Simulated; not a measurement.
`N[Si](N)(F)CF` and `N[Si](N)(F)F` differ in one atom or group.

PBE0-D4/def2-TZVP geometries, multiplicity 1. Each molecule was computed in one conformer, which needn't be the lowest.

| property | `N[Si](N)(F)CF` |
| --- | --- |
| HOMO–LUMO gap (ωB97M-V/def2-TZVPP) / eV | 12.22 |
| HOMO–LUMO gap (B3LYP/def2-TZVPP) / eV | 7.88 |
| zero-point energy (PBE0-D4/def2-TZVP) / kJ/mol | 226.4 |
| HOMO–LUMO gap (PBE/def2-TZVPP) / eV | 6.16 |
| size of the dipole moment (B3LYP/def2-TZVPP) / D | 2.72 |
| ideal-gas entropy at 298 K and 1 bar (rigid rotor, harmonic PBE0-D4/def2-TZVP) / J/(mol·K) | 374 |

Problem. Give the same properties after the change, and the shifts. (An estimate is asked.)

Solution. Computed: 
```tsv
property	`N[Si](N)(F)F`	shift
HOMO–LUMO gap (ωB97M-V/def2-TZVPP) / eV	12.66	0.44
HOMO–LUMO gap (B3LYP/def2-TZVPP) / eV	8.18	0.30
zero-point energy (PBE0-D4/def2-TZVP) / kJ/mol	156.1	-70.3
HOMO–LUMO gap (PBE/def2-TZVPP) / eV	6.44	0.28
size of the dipole moment (B3LYP/def2-TZVPP) / D	2.47	-0.25
ideal-gas entropy at 298 K and 1 bar (rigid rotor, harmonic PBE0-D4/def2-TZVP) / J/(mol·K)	324	-50
```

With PBE0 the HOMO falls by 0.47 eV and the LUMO falls by 0.12 eV, so the gap widens by about 0.35 eV. PBE moves the HOMO by -0.41 eV and ωB97M-V by -0.52 eV. The zero-point energy changes by -70.3 kJ/mol with -9 modes. Dipoles are sizes alone; their direction can turn.

B3LYP here is the variant with VWN-RPA as its local correlation; programs differ in this.

Positive LUMOs are unbound, so they and the gaps depend on the basis.

Wall-clock times of runs on species here (9 to 12 atoms): PBE0-D4/def2-TZVPP single point (2 runs), 12 to 14 s each; B97M-V/def2-TZVPP single point (2 runs), 18 to 23 s each; wB97M-V/def2-TZVPP single point (2 runs), 32 to 35 s each; PBE0-D4/def2-TZVP relaxation (2 runs), 1.8 to 2.9 min each; PBE0-D4/def2-TZVP vibrational analysis (2 runs), 5.9 to 6.4 min each. They ran on 4 threads of various AMD EPYC, Arm Neoverse and Intel Xeon processors. The hosts were shared with other jobs. The program was a development build.
